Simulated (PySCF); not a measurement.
C₄H₄F₂O₂, SMILES C(C1OC(=C)O1)(F)F.

Coordinates come from a B3LYP-D3(BJ)/def2-SVP optimisation. The structure was generated by enumeration, and PubChem lists no compound with its InChIKey, so it may never have been made. The values are those of a single conformer.

Vertical ionisation energy (IE) and electron affinity (EA) in eV. Rows of orbital energies are one-electron estimates. Where ΔSCF, EOM or ADC give a negative EA the extra electron is unbound and the value depends on the basis.

```
level                                          IE     EA
-------------------------------------------  ----  -----
−ε(HOMO), −ε(LUMO), ωB97X/def2-TZVP (PySCF)  9.25  -2.91
−ε(HOMO), −ε(LUMO), PBE/def2-TZVP (PySCF)     ___    ___
```

Problem. What belongs in the gaps? (The exact figures need the calculation; the answer reports its results.)

Solution. 
- −ε(HOMO), −ε(LUMO), PBE/def2-TZVP (PySCF), IE: 5.64
- −ε(HOMO), −ε(LUMO), PBE/def2-TZVP (PySCF), EA: 0.62
